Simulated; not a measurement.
Results of a calculation; reference values are marked as such.
Ir4+, 73 electrons, occupied as [Xe] 4f14 5d5. Level of theory: Dirac Kohn-Sham, RPBE, spin-unpolarised, spherical densities, point nucleus; open shells fill j = l - 1/2 first (a radial shooting solver on a logarithmic mesh with Libxc functionals).

Radial electron density D(r) = 4 pi r^2 rho(r):

r (bohr)  D(r) (e/bohr)
0.002919          41.44
0.003924          57.89
0.005318          77.26
0.00715           95.40
0.00969           108.1
0.01303           110.1
0.01752           103.1
0.02374           97.86
0.03192           109.2
0.04326           133.8
0.05816           141.0
0.07819           120.3
0.106             113.2
0.1425            131.3
0.1931            109.4
0.2596            71.86
0.349             80.64
0.473             73.57
0.636             38.87
0.8619            21.74
1.159             14.58
1.558             6.673
2.111             1.792
2.839            0.2906
3.847           0.01876
5.173         0.0003486

D(r) has 4 maxima, at r = 0.0118, 0.0537, 0.149, 0.390 bohr, and minima at 0.0232, 0.0963, 0.277 bohr, inside which lie 2.03, 11.08, 29.96 electrons.

Run time: the calculation behind this needed 0.19 s on one thread (processor not recorded).
